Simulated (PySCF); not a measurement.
Which basis set comes closest?

Molecule: `Cc1cccnc1`, C$_{6}$H$_{7}$N.

Atom-mapped SMILES (the numbers label the heavy atoms): `[CH3:1][c:2]1[cH:3][cH:4][cH:5][n:6][cH:7]1`; H(Xn) means a hydrogen on atom n.

Geometry PBE0-D3(BJ)/def2-SVP throughout; GIAO in PySCF, gas phase, one conformer, non-relativistic; equivalent atoms averaged; functional PBE0.

Reference values (estimated from measurements, as parent shift plus tabulated substituent increments; solution, not stated per compound (mostly CDCl3 or CCl4); Pretsch, Buehlmann, Badertscher, Structure Determination of Organic Compounds, 4th ed. (2009)): δ(C7) = 151.1 ppm, δ(C2) = 132.6 ppm, δ(C3) = 135.9 ppm, δ(C4) = 122.8 ppm, δ(C5) = 147.5 ppm, δ(H(C7)) = 8.44 ppm, δ(H(C3)) = 7.46 ppm, δ(H(C4)) = 7.18 ppm. Computed shifts are taken against TMS, calculated as an isolated molecule at each level.

How do the basis sets STO-3G, pcSseg-0, 6-31G, 6-31G*, cc-pVDZ, def2-SVP, pcSseg-1, aug-cc-pVDZ, 6-311+G(2d,p), def2-TZVP, cc-pVTZ, IGLO-III perform against the reference? Times are CPU seconds on shared hosts with different chips, so compare them loosely.

Results:


```tsv
basis set	functions	C7	C2	C3	C4	C5	H(C7)	H(C3)	H(C4)	mean abs. error C	mean abs. error H	core-s
STO-3G	42	121.9	111.9	114.1	107.0	120.0	8.50	7.07	7.12	23.0	0.17	2.8
pcSseg-0	77	164.1	139.6	145.3	132.9	160.4	8.96	7.28	7.16	10.5	0.24	5.2
6-31G	77	145.7	129.5	130.5	119.9	142.3	8.86	7.43	7.32	4.4	0.20	5.9
6-31G*	112	144.4	126.5	129.5	117.3	140.9	8.54	7.28	6.99	6.3	0.16	9.1
cc-pVDZ	133	149.2	133.5	134.4	123.0	145.9	8.59	7.35	7.01	1.2	0.14	10
def2-SVP	133	148.4	131.0	133.5	121.0	144.9	8.39	7.27	6.95	2.2	0.16	9.8
pcSseg-1	154	156.4	137.2	141.1	127.9	153.0	8.64	7.49	7.15	5.1	0.09	20
aug-cc-pVDZ	224	150.1	133.1	133.9	121.5	146.7	8.85	7.66	7.36	1.1	0.26	24
6-311+G(2d,p)	231	154.9	136.7	139.3	125.9	151.2	8.80	7.60	7.28	3.6	0.20	25
def2-TZVP	259	156.3	138.6	141.0	127.3	152.5	8.77	7.59	7.27	5.2	0.18	30
cc-pVTZ	308	155.3	137.3	139.9	126.7	151.5	8.72	7.57	7.25	4.2	0.15	39
IGLO-III	315	160.1	141.8	144.2	130.5	156.2	8.80	7.60	7.26	8.6	0.19	38
```

For $^{13}$C the closest is aug-cc-pVDZ (1.1 ppm, with cc-pVDZ practically level) and the furthest STO-3G (23.0 ppm).

For $^{1}$H the closest is pcSseg-1 (0.09 ppm) and the furthest aug-cc-pVDZ (0.26 ppm). Where a smaller basis beats a larger one, errors probably cancel. One molecule is a small sample, and vibrational and solvent effects are absent from the calculation.

A small basis that lands close on one nucleus may do so by chance; judge by the trend and by all nuclei.

Hardware for the timed runs behind this: one thread of Arm Neoverse V1 (where recorded). Some machines were shared with other jobs.
